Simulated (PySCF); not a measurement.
PySCF 2.14 output of an unrestricted LDA calculation on a single atom or ion in aug-cc-pwCVTZ-DK3 (11s10p8d5f1g, 125 functions), with scalar relativity by spin-free X2C-1e:

```
SCF conv_tol = 1e-09
number electrons alpha = 44  beta = 41
    P. A. M. Dirac.,  Math. Proc. Cambridge Philos. Soc. 26, 376 (1930)
    F. Bloch.,  Z. Phys. 57, 545 (1929)
    S. H. Vosko, L. Wilk, and M. Nusair.,  Can. J. Phys. 58, 1200 (1980)
cycle= 1 E= -23545.1168557112  delta_E= -0.0321  |g|= 0.244  |ddm|=  2.2
cycle= 2 E= -23545.1181774681  delta_E= -0.00132  |g|= 0.151  |ddm|= 0.359
cycle= 3 E= -23545.1191006059  delta_E= -0.000923  |g|= 0.0182  |ddm|= 0.124
cycle= 4 E= -23545.1191402772  delta_E= -3.97e-05  |g|= 0.00131  |ddm|= 0.0184
cycle= 5 E= -23545.119140743  delta_E= -4.66e-07  |g|= 9.2e-05  |ddm|= 0.00271
cycle= 6 E= -23545.1191407459  delta_E= -2.92e-09  |g|= 6.4e-06  |ddm|= 0.000208
cycle= 7 E= -23545.1191407459  delta_E= -1.46e-11  |g|= 1.27e-06  |ddm|= 1.32e-05
converged SCF energy = -23545.1191407459  <S^2> = 3.7517475  2S+1 = 4.0008736
```

The run itself started from symmetry-adapted Hartree-Fock orbitals and held the occupation by maximum overlap, on a logarithmic radial grid, so the iterations belong to that start.

Q: Which element, charge and spin multiplicity is this?

A: Rn⁺ (radon, charge +1), multiplicity 4; the state was [Xe] 4f14 5d10 6s2 6p4 6d1, one real determinant (an excited configuration).

⟨L²⟩ = 8.01 against 12 for a pure F term, so this real determinant mixes terms. Spin-orbit coupling is strong in this species (close to jj coupling), so the high-spin LS determinant is a model state, not a physical level. The outer electron is Rydberg-like, and this basis confines it to a smaller radius and binds it less than a complete one would.
